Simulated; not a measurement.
Fe IV, configuration [Ar] 3d4 4f1 (not the ground configuration). Method: scalar-relativistic Kohn-Sham, SOGGA, spin-polarised, spherical densities, finite nucleus; open shells are filled with parallel spins first; Fermi nuclear charge, rms radius 3.7377 fm; computed with a radial shooting solver on a logarithmic mesh with Libxc functionals.

Normalised radial functions P(r) = r R(r), r in bohr:

r,3d up,4f up
0.002944,0.0000,0.0000
0.003895,0.0000,0.0000
0.005153,0.0000,0.0000
0.006818,0.0001,0.0000
0.009021,0.0001,0.0000
0.01203,0.0003,0.0000
0.01592,0.0006,0.0000
0.02106,0.0014,0.0000
0.02787,0.0031,0.0000
0.03688,0.0066,0.0000
0.04919,0.0142,0.0000
0.06508,0.0289,0.0000
0.08611,0.0570,0.0001
0.1139,0.1077,0.0002
0.1507,0.1929,0.0005
0.1995,0.3239,0.0012
0.266,0.5092,0.0028
0.352,0.7200,0.0062
0.4657,0.9149,0.0132
0.6162,1.0266,0.0266
0.8153,0.9986,0.0510
1.079,0.8290,0.0935
1.439,0.5641,0.1656
1.904,0.3067,0.2693
2.519,0.1231,0.3962
3.333,0.0340,0.5144
4.41,0.0056,0.5189
5.835,0.0005,0.3525
7.782,0.0000,0.1472
10.3,0.0000,0.0338
13.62,0.0000,0.0035

3d up: eigenvalue -58.078 eV, 0 radial nodes, <r> = 0.914 bohr, 90 % of the charge inside 1.50 bohr. 4f up: eigenvalue -11.975 eV, 0 radial nodes, <r> = 4.27 bohr, 90 % of the charge inside 6.19 bohr.

Time and hardware: the calculation behind this took 0.15 s (wall time) on one thread (processor not recorded).
